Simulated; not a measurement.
Cf LII, configuration [Kr] 4d10 4f1. Method: scalar-relativistic Kohn-Sham, r2SCAN, spin-polarised, spherical densities, finite nucleus; open shells are filled with parallel spins first (spin-orbit coupling, left out, can overturn this in heavy ions); meta-GGA in the generalised Kohn-Sham scheme; Fermi nuclear charge, rms radius 5.84 fm (estimated from 0.836 A^(1/3) + 0.57 fm); computed with a radial shooting solver on a logarithmic mesh with Libxc functionals.

Normalised radial functions P(r) = r R(r), r in bohr:

```
   r/bohr * 4f down (the largest magnitude, 2.08, reaches the edge; | marks zero)
 0.001179 *
 0.001329 *
 0.001499 *
  0.00169 *
 0.001905 *
 0.002148 *
 0.002422 *
 0.002731 *
 0.003079 *
 0.003444 *
 0.003883 *
 0.004378 *
 0.004936 *
 0.005566 *
 0.006275 *
 0.007075 *
 0.007978 *
 0.008995 *
  0.01014 *
  0.01143 *
  0.01279 *
  0.01442 *
  0.01626 *
  0.01833 *
  0.02067 *
   0.0233 *
  0.02628 |*
  0.02963 |*
   0.0334 |*
  0.03766 | *
  0.04212 | *
   0.0475 |  *
  0.05355 |    *
  0.06038 |      *
  0.06808 |        *
  0.07676 |           *
  0.08654 |               *
  0.09758 |                    *
     0.11 |                         *
    0.124 |                               *
   0.1399 |                                     *
   0.1564 |                                           *
   0.1764 |                                                *
   0.1989 |                                                    *
   0.2242 |                                                      *
   0.2528 |                                                     *
    0.285 |                                                  *
   0.3214 |                                             *
   0.3624 |                                     *
   0.4086 |                            *
   0.4606 |                    *
   0.5152 |             *
   0.5809 |       *
    0.655 |   *
   0.7385 | *
   0.8327 |*
   0.9388 *
```

4f down (empty): eigenvalue -2730.9 eV, 0 radial nodes, <r> = 0.269 bohr, 90 % of the charge inside 0.400 bohr.

Time and hardware: the run behind this needed 0.19 s of wall time on one thread (processor not recorded).
